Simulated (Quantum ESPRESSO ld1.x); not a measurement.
No+, 101 electrons, occupied as [Rn] 5f13 7s2 (not the ground configuration).

Calculated with ld1.x of Quantum ESPRESSO 7.5: Dirac Kohn-Sham, PBE, spin-unpolarised, spherical densities, point nucleus; open shells fill j = l - 1/2 first.

Energy parts (hartree):
part                     energy
total                 -36811.67
kinetic                48537.45
electron-nucleus      -98234.73
Hartree                13469.26
exchange-correlation    -583.65

Orbitals (lengths in bohr, moments of r in powers of bohr):
orbital,occ.,eigenvalue (hartree),<1/r>,small-component weight
1s1/2,2,-5512.87,151.4,1.64e-01
2s1/2,2,-1072.71,39.22,3.95e-02
2p1/2,2,-1036.84,38.99,3.96e-02
2p3/2,4,-797.975,25.71,3.18e-02
3s1/2,2,-279.543,14.02,1.37e-02
3p1/2,2,-263.413,13.87,1.37e-02
3p3/2,4,-206.890,10.34,1.14e-02
3d3/2,4,-182.782,10.24,1.13e-02
3d5/2,6,-172.126,9.621,1.07e-02
4s1/2,2,-75.5628,5.998,5.18e-03
4p1/2,2,-68.1155,5.870,5.07e-03
4p3/2,4,-52.6343,4.662,4.18e-03
4d3/2,4,-41.2595,4.491,3.96e-03
4d5/2,6,-38.5520,4.271,3.76e-03
4f5/2,6,-23.5637,4.038,3.42e-03
4f7/2,8,-22.8027,3.956,3.34e-03
5s1/2,2,-17.8342,2.729,1.83e-03
5p1/2,2,-14.7399,2.610,1.72e-03
5p3/2,4,-10.6618,2.144,1.37e-03
5d3/2,4,-6.22908,1.926,1.15e-03
5d5/2,6,-5.63121,1.836,1.07e-03
5f5/2,6,-0.73868,1.332,6.06e-04
5f7/2,7,-0.64878,1.289,5.73e-04
6s1/2,2,-2.80147,1.136,4.48e-04
6p1/2,2,-1.86661,1.009,3.60e-04
6p3/2,4,-1.22553,0.8055,2.43e-04
7s1/2,2,-0.41640,0.3902,5.74e-05

The highest occupied level is 7s1/2 at -11.331 eV. Summed over all electrons, <r^2> = 71.21 bohr^2, which gives a Langevin (diamagnetic) susceptibility term of -56.4 x 10^-6 cm^3/mol.

Cost: the calculation behind this needed 1.8 s of wall time on one thread (processor not recorded).
